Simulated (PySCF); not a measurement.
SiGeH5NCl2

The system: SiGeH5NCl2, a small molecule; neutral, singlet. The structure, one conformer, was relaxed in the gas phase by PBE0-D3(BJ)/def2-SVP. No frequency run checks that it is a minimum.

SMILES: [NH2][Ge]([SiH3])([Cl])[Cl]

Coordinates in Å:
```
Ge1    -0.548    0.460    0.043
Si2     1.771   -0.045    0.005
Cl3    -1.031    2.011   -1.380
N4     -1.633   -0.927   -0.395
Cl5    -1.008    1.284    2.011
H6      2.510    1.186    0.402
H7      2.157   -0.475   -1.370
H8      2.027   -1.145    0.981
H9     -2.604   -0.663   -0.551
H10    -1.599   -1.711    0.253
```

Shieldings: GIAO PBE0/pcSseg-2. Shifts are against computed references at the same level: H TMS (σ 31.24 ppm), Si TMS (σ 341.3 ppm). Core levels by delta-SCF with SCAN, pcX-2 on the ionised atom and pcseg-1 elsewhere, spin-free X2C (2p3/2 is the spin-free 2p value less a third of a first-order spin-orbit splitting); from the vacuum level, for chosen atoms.

Q: Give the shieldings and core levels atom by atom.

A: 
```csv
atoms,bonded to,σ (ppm),δ (ppm),core level (eV)
Ge1,2 Cl + 1 N + 1 Si,1225.9,-,-
Si2,1 Ge + 3 H,434.1,-92.9,2p3/2 107.28
Cl3,1 Ge,852.8,-,2p3/2 205.58
N4,1 Ge + 2 H,209.0,-,1s 405.08
Cl5,1 Ge,781.8,-,2p3/2 205.24
H6 H7 H8,1 Si,27.38,3.87,-
H9,1 N,29.74,1.50,-
H10,1 N,30.26,0.99,-
```

Values are those of this one static structure, with the three H of a rotating XH3 group averaged; atoms that internal rotation interchanges would show their mean in an NMR spectrum.

Q: By CAM-B3LYP/def2-SVPD (TDDFT singlets, Tamm-Dancoff triplets, ionisation by delta-SCF), where does absorption start, and what does vertical ionisation take?

A: The lowest singlet lies at 6.55 eV (f 0.025), the strongest of the first 6 at 6.62 eV (f 0.118), the lowest triplet at 5.85 eV; vertical ionisation takes 10.36 eV.

Shieldings and excitations lack spin-orbit coupling, which matters at and next to atoms heavier than Zn.

Timing: 3 timed runs behind this (inputs of 10 atoms) took 27 s to 3 min of wall time each, on one thread of Arm Neoverse V1. Among them: PBE0/pcSseg-2 NMR shielding, 70 s; TDDFT CAM-B3LYP/def2-SVPD, 3 min. The times give a sense of scale, and aren't a controlled comparison. The hosts were shared with other jobs.
